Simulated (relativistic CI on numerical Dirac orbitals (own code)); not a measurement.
## Calculated levels, Fl CXI

Computed by Dirac-Coulomb-Breit CI, KLI orbitals optimised for each configuration, model QED (radiative potential, 1s self-energy scaled to tabulated hydrogen-like ionisation energies up to Z = 110 and extrapolated), unscaled Slater integrals (own radial code, finite nucleus).

Configurations in the expansion (outside the closed core 1s2): 2s2, 2s 2p, 2p2, 2p 3s, 2s 3s, 2p 3p, 2s 3p, 2s 3d, 2s 4s, 2s 4p, 2s 4d, 2s 4f, 2s 5s, 2s 5p, 3s2, 2s 5d, 2s 5f, 2s 5g, 3s 3p, 3p2. Levels of other configurations are missing.

| No. | Configuration | Term | J | E (10³ cm⁻¹) | % | Next component (%) | Lifetime (s) |
| --- | --- | --- | --- | --- | --- | --- | --- |
| 1 | 2s2 | 1S | 0 | 0 | 98 | 1 2p2 3P |  |
| 2 | 2s 2p | 3P° | 0 | 2090 | 100 |  |  |
| 3 | 2s 2p | 3P° | 1 | 2385 | 67 | 33 1P° | 2.54e-10 |
| 4 | 2p2 | 3P | 0 | 6456 | 66 | 32 1S | 8.86e-12 |
| 5 | 2s 2p | 3P° | 2 | 105197 | 100 |  | 1.21e-13 |
| 6 | 2s 2p | 1P° | 1 | 106614 | 67 | 33 3P° | 6.25e-16 |
| 7 | 2p2 | 3P | 1 | 108588 | 100 |  | 8.30e-16 |
| 8 | 2p2 | 1D | 2 | 108644 | 66 | 34 3P | 8.53e-16 |
| 9 | 2p2 | 3P | 2 | 212275 | 66 | 34 1D | 4.20e-16 |
| 10 | 2p2 | 1S | 0 | 213317 | 67 | 33 3P | 4.03e-16 |
| 11 | 2s 3s | 3S | 1 | 269474 | 100 |  | 3.02e-16 |
| 12 | 2s 3s | 1S | 0 | 270179 | 98 | 1 2p 3p 3P | 3.71e-16 |
| 13 | 2s 3p | 3P° | 1 | 270411 | 65 | 33 1P° | 2.26e-16 |
| 14 | 2s 3p | 3P° | 0 | 270526 | 100 |  | 1.93e-14 |
| 15 | 2p 3s | 3P° | 0 | 272034 | 100 |  | 3.85e-16 |
| 16 | 2p 3s | 3P° | 1 | 272060 | 65 | 32 1P° | 3.28e-16 |
| 17 | 2p 3p | 3D | 1 | 272289 | 74 | 22 1P | 1.47e-16 |
| 18 | 2p 3p | 3P | 0 | 273522 | 66 | 33 1S | 1.40e-16 |
| 19 | 2s 3p | 3P° | 2 | 301121 | 100 |  | 3.98e-15 |
| 20 | 2s 3p | 1P° | 1 | 301255 | 67 | 33 3P° | 4.48e-16 |
| 21 | 2s 3d | 3D | 2 | 301513 | 62 | 38 1D | 7.61e-17 |
| 22 | 2s 3d | 3D | 1 | 301522 | 100 |  | 8.07e-17 |
| 23 | 2p 3p | 3D | 2 | 303403 | 50 | 33 1D | 7.76e-16 |
| 24 | 2p 3p | 3P | 1 | 303435 | 50 | 30 3S | 6.12e-16 |
| 25 | 2s 3d | 3D | 3 | 307679 | 100 |  | 1.03e-16 |
| 26 | 2s 3d | 1D | 2 | 307887 | 62 | 38 3D | 1.00e-16 |
| 27 | 2s 4s | 3S | 1 | 358494 | 100 |  | 4.92e-16 |
| 28 | 2s 4s | 1S | 0 | 358746 | 100 |  | 5.17e-16 |
| 29 | 2s 4p | 3P° | 1 | 358845 | 67 | 33 1P° | 3.57e-16 |
| 30 | 2s 4p | 3P° | 0 | 358877 | 100 |  | 9.22e-16 |
| 31 | 2s 4p | 3P° | 2 | 371469 | 100 |  | 3.73e-15 |
| 32 | 2s 4p | 1P° | 1 | 371500 | 66 | 33 3P° | 6.72e-16 |
| 33 | 2s 4d | 3D | 1 | 371621 | 100 |  | 1.79e-16 |
| 34 | 2s 4d | 3D | 2 | 371622 | 62 | 38 1D | 1.76e-16 |
| 35 | 2s 4d | 3D | 3 | 374262 | 100 |  | 2.33e-16 |
| 36 | 2s 4f | 3F° | 3 | 374339 | 57 | 43 1F° | 4.20e-16 |
| 37 | 2s 4d | 1D | 2 | 374342 | 62 | 38 3D | 2.32e-16 |
| 38 | 2s 4f | 3F° | 2 | 374360 | 100 |  | 4.19e-16 |
| 39 | 2s 4f | 3F° | 4 | 375560 | 100 |  | 4.55e-16 |
| 40 | 2s 4f | 1F° | 3 | 375583 | 57 | 43 3F° | 4.57e-16 |
| 41 | 2p 3s | 3P° | 2 | 376161 | 100 |  | 3.20e-16 |
| 42 | 2p 3s | 1P° | 1 | 376328 | 67 | 33 3P° | 2.07e-16 |
| 43 | 2p 3p | 3D | 2 | 376867 | 50 | 33 1D | 1.26e-16 |
| 44 | 2p 3p | 3P | 1 | 376898 | 50 | 29 3S | 1.27e-16 |
| 45 | 2s 5s | 3S | 1 | 397565 | 100 |  | 8.58e-16 |
| 46 | 2s 5s | 1S | 0 | 397679 | 100 |  | 8.83e-16 |
| 47 | 2s 5p | 3P° | 1 | 397731 | 67 | 33 1P° | 6.12e-16 |
| 48 | 2s 5p | 3P° | 0 | 397746 | 100 |  | 1.21e-15 |
| 49 | 2s 5p | 3P° | 2 | 404047 | 100 |  | 4.52e-15 |
| 50 | 2s 5p | 1P° | 1 | 404068 | 67 | 33 3P° | 1.12e-15 |
| 51 | 2s 5d | 3D | 1 | 404122 | 100 |  | 3.43e-16 |
| 52 | 2s 5d | 3D | 2 | 404123 | 61 | 39 1D | 3.41e-16 |
| 53 | 2s 5d | 3D | 3 | 405477 | 100 |  | 4.49e-16 |
| 54 | 2s 5d | 1D | 2 | 405516 | 61 | 39 3D | 4.34e-16 |
| 55 | 2s 5f | 3F° | 3 | 405517 | 58 | 42 1F° | 7.89e-16 |
| 56 | 2s 5f | 3F° | 2 | 405526 | 100 |  | 7.87e-16 |
| 57 | 2s 5f | 3F° | 4 | 406146 | 100 |  | 8.62e-16 |
| 58 | 2s 5g | 3G | 4 | 406151 | 55 | 45 1G | 1.45e-15 |
| 59 | 2s 5g | 3G | 3 | 406158 | 100 |  | 1.45e-15 |
| 60 | 2s 5f | 1F° | 3 | 406159 | 58 | 42 3F° | 8.63e-16 |
| 61 | 2s 5g | 3G | 5 | 406518 | 100 |  | 1.50e-15 |
| 62 | 2s 5g | 1G | 4 | 406524 | 55 | 45 3G | 1.50e-15 |
| 63 | 2p 3p | 3D | 3 | 407389 | 100 |  | 3.42e-16 |
| 64 | 2p 3p | 1P | 1 | 407417 | 55 | 37 3S | 3.41e-16 |
| 65 | 2p 3p | 3P | 2 | 407879 | 66 | 34 1D | 3.40e-16 |
| 66 | 2p 3p | 1S | 0 | 408335 | 67 | 33 3P | 3.30e-16 |

Energies count from the lowest computed level; ° marks odd parity; lifetimes are radiative, by E1, M1, E2, M2 decay to levels of this space only; some are left blank where a channel outside the calculation adds to the decay or the decay crosses a small, uncertain gap.

The mean weight of the leading LS term, summed over parents, in these 66 levels is 80 %, and that of the leading jj configuration (from the same eigenvectors) 100 %, so jj coupling describes them better and the LS labels are nominal.

At this charge energies of transitions that change n are usually good to better than 1 %, and those within a shell (Δn = 0) to a few per cent.

LS names give the leading component of a level, which can be under half, so a name can repeat, a term be missing and a line seem to break the LS rules.

The calculation behind this took 2.4 s of wall time on one thread (processor not recorded).
